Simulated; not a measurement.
Consider the cleavage of the B–Si bond: `FC[SiH2]BS` + NH₃ → `NBS` + `FC[SiH3]`.

Computed with an electronic-structure code on PBE0-D4/def2-TZVP structures; ΔE is electronic, products minus reactants. CCSD(T)/CBS adds triple-zeta CCSD(T) − MP2 to the extrapolated MP2 energy (def2 sets, frozen cores). This one scheme is used for every species. Functionals use def2-TZVPP. One conformer a species, not always the lowest.

Question: Is it downhill or uphill in electronic energy at CCSD(T)/CBS, and by how much? (Best estimate.)

Answer: Computed: Downhill: ΔE = -121.4 kJ/mol.

Question: What do these levels give: r2SCAN, PBE0, MP2/def2-TZVPP, CCSD/def2-TZVPP, MP2/def2-QZVPP, SCS-MP2/def2-QZVPP? (Best estimate.)

Answer: the program gave: r2SCAN -124.9, PBE0 -123.3, MP2/def2-TZVPP -128.6, CCSD/def2-TZVPP -126.0, MP2/def2-QZVPP -127.9, SCS-MP2/def2-QZVPP -129.9 kJ/mol.

Largest T1 diagnostic among the species: 0.014.

In def2-TZVPP, CCSD(T) changes the Hartree–Fock value by +20.4 kJ/mol (the triples alone add +3.0 kJ/mol) and MP2 changes it by +14.7 kJ/mol. From PBE to PBE0 (25 % exact exchange), in def2-TZVPP and without D4, ΔE moves by −4.4 kJ/mol. The D4 term adds +6.1 kJ/mol with B3LYP and +3.7 kJ/mol with PBE0; it sums over pairs of atoms, weighted by their polarisabilities, and B3LYP, whose exchange is more repulsive, gets the larger term.

B3LYP here is the variant with VWN-RPA as its local correlation; programs differ in this.

Wall times of runs on species here (4 to 11 atoms): PBE0-D4/def2-TZVPP single point (4 runs), 0.46 to 4.3 s each on 2 to 4 threads; PBE0-D4/def2-TZVP vibrational analysis (3 runs), 7.5 to 55 s each on 2 threads. They ran on various AMD EPYC and Arm Neoverse processors (where recorded). Some hosts were shared, and the program was a development build.
